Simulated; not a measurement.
`CB(C)[SiH2]Cl` + `BNC` → `BN(C)[SiH2]Cl` + `CBC`  (cleavage of the Si–B bond)

Computed with an electronic-structure code on PBE0-D4/def2-TZVP structures; ΔE is electronic, products minus reactants. CCSD(T)/CBS adds triple-zeta CCSD(T) − MP2 to the extrapolated MP2 energy (def2 sets, frozen cores). Functionals use def2-TZVPP. B3LYP here is the variant with VWN-RPA as its local correlation; programs differ in this. Each species was taken in one conformer, which may not be the lowest.

```json
{"level": "PBE-D4", "ΔE (kJ/mol)": "-43.1", "difference from CCSD(T)/CBS": "20.7"}
{"level": "r2SCAN-D4", "ΔE (kJ/mol)": "-55.8", "difference from CCSD(T)/CBS": "8.0"}
{"level": "PBE0-D4", "ΔE (kJ/mol)": "-49.5", "difference from CCSD(T)/CBS": "14.3"}
{"level": "B3LYP-D4", "ΔE (kJ/mol)": "-59.0", "difference from CCSD(T)/CBS": "4.8"}
{"level": "ωB97X-V", "ΔE (kJ/mol)": "-59.6", "difference from CCSD(T)/CBS": "4.2"}
{"level": "ωB97M-V", "ΔE (kJ/mol)": "-64.1", "difference from CCSD(T)/CBS": "-0.3"}
{"level": "B2PLYP", "ΔE (kJ/mol)": "-63.6", "difference from CCSD(T)/CBS": "0.2"}
{"level": "PBE", "ΔE (kJ/mol)": "-41.5", "difference from CCSD(T)/CBS": "22.3"}
{"level": "r2SCAN", "ΔE (kJ/mol)": "-55.6", "difference from CCSD(T)/CBS": "8.2"}
{"level": "B3LYP", "ΔE (kJ/mol)": "-56.4", "difference from CCSD(T)/CBS": "7.4"}
{"level": "HF/def2-TZVPP", "ΔE (kJ/mol)": "-73.6", "difference from CCSD(T)/CBS": "-9.8"}
{"level": "HF/def2-QZVPP", "ΔE (kJ/mol)": "-74.9", "difference from CCSD(T)/CBS": "-11.1"}
{"level": "MP2/def2-QZVPP", "ΔE (kJ/mol)": "-72.8", "difference from CCSD(T)/CBS": "-9.0"}
{"level": "HF/CBS(def2)", "ΔE (kJ/mol)": "-75.1", "difference from CCSD(T)/CBS": "-11.3"}
{"level": "MP2/CBS(def2)", "ΔE (kJ/mol)": "-72.3", "difference from CCSD(T)/CBS": "-8.5"}
{"level": "CCSD/CBS(def2)", "ΔE (kJ/mol)": "-64.6", "difference from CCSD(T)/CBS": "-0.8"}
{"level": "CCSD(T)/CBS", "ΔE (kJ/mol)": "-63.8", "difference from CCSD(T)/CBS": "0"}
```

Largest T1 diagnostic among the species: 0.012.

From PBE to PBE0 (25 % exact exchange), in def2-TZVPP and without D4, ΔE moves by −6.8 kJ/mol.

CCSD(T)/CBS has its own doubt, a few kJ/mol and more with outer-core shells, so smaller differences from it don't rank the levels.

Wall times of runs on species here (9 to 13 atoms): PBE-D4/def2-TZVPP single point (4 runs), 0.9 to 3.3 s each; r2SCAN-D4/def2-TZVPP single point (4 runs), 1.5 to 6.5 s each; B97M-V/def2-TZVPP single point (3 runs), 2.5 to 8.5 s each; wB97M-V/def2-TZVPP single point (4 runs), 3 to 15 s each; PBE0-D4/def2-TZVP relaxation (4 runs), 4.7 to 59 s each; PBE0-D4/def2-TZVP vibrational analysis (3 runs), 28 s to 3.1 min each. They ran on 2 to 4 threads of various Arm Neoverse and Intel Xeon processors (where recorded). Some hosts were shared with other jobs. The program was a development build.
